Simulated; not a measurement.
The numbers below are computed, except where a source is named.
All-electron atom: Fl I in [Rn] 5f14 6d10 7s2 6f2 (a chosen configuration; the ground configuration is not known).

Level of theory: scalar-relativistic Kohn-Sham, revPBE, spin-polarised, spherical densities, point nucleus; open shells are filled with parallel spins first (spin-orbit coupling, left out, can overturn this in heavy ions) (a radial shooting solver on a logarithmic mesh with Libxc functionals).

Energy parts (eV):
part                       energy
total                 -1345238.98
kinetic                1856772.89
electron-nucleus      -3655531.71
Hartree                 472852.16
exchange-correlation    -19332.32

Orbitals (lengths in bohr, moments of r in powers of bohr; r(90%) holds 90 % of the orbital's charge):
orbital  occ.  eigenvalue (eV)  r(90%)   <1/r>
1s up       1        -203932.0  0.0180   203.6
1s down     1        -203932.0  0.0180   203.6
2s up       1        -41938.46  0.0626   47.75
2s down     1        -41938.46  0.0626   47.75
2p up       3        -30730.17  0.0669   32.16
2p down     3        -30730.17  0.0669   32.16
3s up       1        -11287.97   0.153   16.76
3s down     1        -11287.97   0.153   16.76
3p up       3        -8314.374   0.172   12.60
3p down     3        -8314.374   0.172   12.60
3d up       5        -6646.773   0.164   11.29
3d down     5        -6646.773   0.164   11.29
4s up       1        -3261.968   0.316   7.270
4s down     1        -3261.968   0.316   7.270
4p up       3        -2304.323   0.362   5.740
4p down     3        -2304.323   0.362   5.740
4d up       5        -1670.407   0.382   5.121
4d down     5        -1670.407   0.382   5.121
4f up       7        -1090.897   0.373   4.754
4f down     7        -1090.897   0.373   4.754
5s up       1        -870.4847   0.611   3.437
5s down     1        -870.4849   0.611   3.437
5p up       3        -551.6343   0.719   2.749
5p down     3        -551.6344   0.719   2.749
5d up       5        -319.2372   0.822   2.351
5d down     5        -319.2373   0.822   2.351
5f up       7        -107.7036    1.01   1.924
5f down     7        -107.7038    1.01   1.924
6s up       1        -174.3139    1.23   1.577
6s down     1        -174.3148    1.23   1.577
6p up       3         -86.8527    1.57   1.194
6p down     3         -86.8532    1.57   1.194
6d up       5         -26.4447    2.26  0.8455
6d down     5         -26.4364    2.26  0.8457
6f up       2          -0.6834    14.6  0.1146
7s up       1         -24.5848    2.97  0.6180
7s down     1         -24.5577    2.97  0.6181

The highest occupied level is 6f up at -0.683 eV. Summed over all electrons, <r^2> = 288.7 bohr^2, which gives a Langevin (diamagnetic) susceptibility term of -229 x 10^-6 cm^3/mol. The density falls to 0.001 e/bohr^3 at r = 3.78 bohr. Spin moment in Bohr magnetons: 2.

The run behind this took 0.52 s of wall time on one thread (processor not recorded).
